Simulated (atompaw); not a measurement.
## Scattering properties, PAW (atompaw) potential for Be

beryllium (Be), PAW, made with atompaw 4.2.0.5 (PBE, scalar-relativistic). Core none, reference 1s2 2s2 2p0. Waves: 1s (bound): rc 0.40 bohr; 2s (bound): rc 0.75 bohr; 2p (bound, empty): rc 3.00 bohr; 2p channel at 1.3 Ry: rc 3.00 bohr; 3d channel at -0.15 Ry: rc 3.00 bohr; 3d channel at 1.25 Ry: rc 3.00 bohr. Local part: troulliermartins scheme with l = 3 at 0.5 Ry, radius 2.55 bohr. Core correction: none. Augmentation charge: gaussian compensation charge, radius 2.25 bohr; PAW radius 3.00 bohr; waves and projectors: custom polynom vanderbiltortho.

The phase is arctan(r·u′/u) with u = r·R(r), unwrapped; energies in Ry, scanned from -10 to 5 Ry. A pole is an energy at which the radial function vanishes at the test radius. The pseudo phase is shifted by a multiple of π to meet the all-electron one at the reference energy, and phase errors are pseudo minus all-electron; the curves can meet again beyond the range given. Levels narrower than the energy grid can be missing from the lists of poles.

```
channel  radius (bohr)  reference energy (Ry)  poles, all-electron  poles, pseudo  unbroken range about the reference energy with phases within 0.05 rad  phase error 1 Ry above the reference energy (rad)
      s           3.01                  -0.41           0.21, 4.60     0.21, 4.59                                                        the whole range                                             -0.000
      p           3.01                  -0.15           0.48, 4.02     0.48, 4.26                                                        the whole range                                             +0.000
      d           3.01                  -0.15                 2.41           2.41                                                              below 4.3                                             +0.000
```

Phases in the p channel:

| E (Ry) | all-electron | pseudo |
| --- | --- | --- |
| -10.00 | 1.464 | 1.465 |
| -9.76 | 1.463 | 1.463 |
| -9.52 | 1.462 | 1.462 |
| -9.28 | 1.460 | 1.460 |
| -9.04 | 1.459 | 1.459 |
| -8.80 | 1.457 | 1.457 |
| -8.56 | 1.456 | 1.456 |
| -8.32 | 1.454 | 1.454 |
| -8.08 | 1.452 | 1.452 |
| -7.84 | 1.450 | 1.450 |
| -7.60 | 1.448 | 1.448 |
| -7.36 | 1.446 | 1.446 |
| -7.12 | 1.444 | 1.444 |
| -6.88 | 1.442 | 1.442 |
| -6.64 | 1.439 | 1.440 |
| -6.40 | 1.437 | 1.437 |
| -6.16 | 1.434 | 1.434 |
| -5.92 | 1.431 | 1.431 |
| -5.68 | 1.428 | 1.428 |
| -5.44 | 1.425 | 1.425 |
| -5.20 | 1.421 | 1.422 |
| -4.96 | 1.418 | 1.418 |
| -4.72 | 1.413 | 1.414 |
| -4.48 | 1.409 | 1.409 |
| -4.24 | 1.404 | 1.405 |
| -4.00 | 1.399 | 1.399 |
| -3.76 | 1.393 | 1.393 |
| -3.52 | 1.387 | 1.387 |
| -3.28 | 1.379 | 1.380 |
| -3.04 | 1.371 | 1.371 |
| -2.80 | 1.362 | 1.362 |
| -2.56 | 1.351 | 1.351 |
| -2.32 | 1.338 | 1.338 |
| -2.08 | 1.322 | 1.323 |
| -1.84 | 1.303 | 1.304 |
| -1.60 | 1.279 | 1.279 |
| -1.36 | 1.246 | 1.247 |
| -1.12 | 1.200 | 1.200 |
| -0.88 | 1.126 | 1.127 |
| -0.64 | 0.988 | 0.989 |
| -0.40 | 0.645 | 0.645 |
| -0.16 | -0.379 | -0.379 |
| 0.08 | -1.204 | -1.204 |
| 0.32 | -1.477 | -1.477 |
| 0.56 | -1.610 | -1.609 |
| 0.80 | -1.703 | -1.703 |
| 1.04 | -1.792 | -1.791 |
| 1.28 | -1.900 | -1.900 |
| 1.52 | -2.073 | -2.072 |
| 1.76 | -2.432 | -2.427 |
| 2.00 | -3.235 | -3.210 |
| 2.24 | -3.983 | -3.957 |
| 2.48 | -4.303 | -4.283 |
| 2.72 | -4.453 | -4.436 |
| 2.96 | -4.539 | -4.524 |
| 3.20 | -4.597 | -4.581 |
| 3.44 | -4.639 | -4.622 |
| 3.68 | -4.673 | -4.655 |
| 3.92 | -4.701 | -4.681 |
| 4.16 | -4.727 | -4.703 |
| 4.40 | -4.751 | -4.723 |
| 4.64 | -4.775 | -4.742 |
| 4.88 | -4.801 | -4.760 |

Time and hardware: the atompaw run behind this needed 0.69 s of wall time on one thread (processor not recorded).
